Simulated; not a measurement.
Consider the substitution at a C–O bond: `CC(C)[O][GaH][Cl]` + NH₃ → `CC(C)N` + `[OH][GaH][Cl]`.

Gas-phase electronic energies from the program, PBE0-D4/def2-TZVP geometries. CBS: MP2 limit from def2 TZ/QZ plus the TZ coupled-cluster correction, frozen cores. This one scheme is used for every species. Functionals use def2-TZVPP. B3LYP here is the variant with VWN-RPA as its local correlation; programs differ in this. For Ga outer-core shells are correlated without core-valence functions, which leaves a few kJ/mol of doubt a bond. Scalar relativity is left out up to krypton. One conformer a species, not always the lowest.

Problem. Is it downhill or uphill in electronic energy at CCSD(T)/CBS, and by how much? (Best estimate.)

Solution. Computed: Downhill: ΔE = -7.8 kJ/mol.

Problem. What do these levels give: PBE0-D4, PBE, r2SCAN, B3LYP, HF/def2-TZVPP, MP2/def2-TZVPP, SCS-MP2/def2-TZVPP, CCSD(T)/def2-TZVPP, HF/def2-QZVPP, SCS-MP2/def2-QZVPP, HF/CBS(def2), CCSD/CBS(def2)? (Best estimate.)

Solution. The program gave: PBE0-D4 -8.2, PBE -12.9, r2SCAN -8.3, B3LYP -12.9, HF/def2-TZVPP -14.8, MP2/def2-TZVPP -9.4, SCS-MP2/def2-TZVPP -9.9, CCSD(T)/def2-TZVPP -6.8, HF/def2-QZVPP -15.1, SCS-MP2/def2-QZVPP -10.8, HF/CBS(def2) -15.1, CCSD/CBS(def2) -10.1 kJ/mol.

Largest T1 diagnostic among the species: 0.013.

In def2-TZVPP, CCSD(T) changes the Hartree–Fock value by +8.0 kJ/mol (the triples alone add +2.4 kJ/mol) and MP2 changes it by +5.4 kJ/mol. The D4 term adds +10.9 kJ/mol with B3LYP and +6.5 kJ/mol with PBE0; it sums over pairs of atoms, weighted by their polarisabilities, and B3LYP, whose exchange is more repulsive, gets the larger term.

Wall-clock times of runs on species here (4 to 14 atoms): PBE0-D4/def2-TZVPP single point (4 runs), 0.46 to 8.5 s each on 2 to 4 threads, plus one NVIDIA H100 GPU for one of the runs; PBE0-D4/def2-TZVP vibrational analysis (3 runs), 7.5 s to 1.7 min each on 2 to 4 threads. They ran on AMD EPYC 7R13 or Arm Neoverse V2 (where recorded). Some hosts and some GPUs were shared, so the times are rough. The program was a development build.
